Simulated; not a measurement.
`O=C=N[SiH2]F` + `O[Si](O)(O)O` → `O[Si](O)(O)O[SiH2]F` + `N=C=O`  (ligand exchange at the Si–N bond)

Gas-phase electronic energies from the program, PBE0-D4/def2-TZVP geometries. CBS: MP2 limit from def2 TZ/QZ plus the TZ coupled-cluster correction, frozen cores. This one scheme is used for every species. DFT in def2-TZVPP. B3LYP here is the variant with VWN-RPA as its local correlation; programs differ in this. Each species was taken in one conformer, which may not be the lowest.

```tsv
level	ΔE (kJ/mol)	difference from CCSD(T)/CBS
revPBE-D4	-22.9	3.3
PBE0-D4	-22.5	3.7
B3LYP-D4	-27.4	-1.2
r2SCAN0-D4	-24.7	1.5
BHLYP-D4	-28.1	-1.9
ωB97X-V	-25.0	1.2
B2PLYP	-24.0	2.2
r2SCAN	-25.0	1.2
r2SCANh	-24.3	1.9
MP2/CBS(def2)	-22.9	3.3
CCSD(T)/CBS	-26.2	0
```

Largest T1 diagnostic among the species: 0.018.

At CCSD(T), def2-SVP lies +4.2 kJ/mol from the extrapolated value and def2-TZVPP +0.1 kJ/mol. The D4 term adds −4.6 kJ/mol with B3LYP and −2.9 kJ/mol with PBE0; it sums over pairs of atoms, weighted by their polarisabilities, and B3LYP, whose exchange is more repulsive, gets the larger term.

CCSD(T)/CBS has its own doubt, a few kJ/mol and more with outer-core shells, so smaller differences from it don't rank the levels.

Wall times of runs on species here (4 to 12 atoms): revPBE-D4/def2-TZVPP single point (4 runs), 1 to 14 s each on 2 threads, plus one NVIDIA H100 GPU for one of the runs; PBE0-D4/def2-TZVP vibrational analysis (3 runs), 16 s to 4.1 min each on 2 threads. The processor wasn't recorded. Some GPUs were shared, and the program was a development build.
